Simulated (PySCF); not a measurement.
Ionisation energy of Rf⁹¹⁺ by level of theory

Rf⁹¹⁺ [Ne] 3s2 3p1 (2P) → Rf⁹²⁺ [Ne] 3s2 (1S), as a difference of total energies. Computed with PySCF 2.14 in an uncontracted even-tempered set (16 s from 36 bohr⁻², ratio 2.5; 10 p from 47 bohr⁻², ratio 2.5; 4 d from 180 bohr⁻², ratio 2.7; 4 f from 260 bohr⁻², ratio 2.7), with the non-relativistic Hamiltonian (point nucleus). Correlated levels: outer shells: 1s2 frozen; virtual orbitals above 40 to 60 times the deepest correlated orbital energy dropped. The calculations carry no spin-orbit coupling.

| method | ionisation energy (eV) |
| --- | --- |
| UHF | 13452.9 |
| LDA | 13455.4 |
| PBE | 13458.0 |
| PBE0 | 13457.0 |
| r2SCAN | 13455.7 |
| PBEsol | 13456.1 |
| B2PLYP | 13456.1 |
| MP2 (outer shells) | 13452.2 |
| SCS-MP2 (outer shells) | 13451.7 |

A first-order spin-orbit estimate (lowest level to lowest level, LS coupling) adds 572.5 eV.

The gap to the reference is mostly relativistic.

First order in ζ underestimates the shift of j = l − 1/2 levels at high Z.

For comparison: 16000 ± 300 eV (theoretical estimate listed by NIST; NIST Atomic Spectra Database, ionization energies).
